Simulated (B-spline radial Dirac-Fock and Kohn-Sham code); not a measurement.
The computed values come from a B-spline atomic structure program: one-electron (LDA, Dirac) transition rates at Dirac-Fock energies. Free neutral atoms.

Q: Order these holes by fluorescence yield, smallest first.
A. Es M5 (3d5/2)
B. Hg L3 (2p3/2)
C. Eu M4 (3d3/2)
D. Xe K (1s)
E. Fr L2 (2p1/2)

A: C (0.00489), A (0.0601), B (0.320), E (0.452), D (0.889).
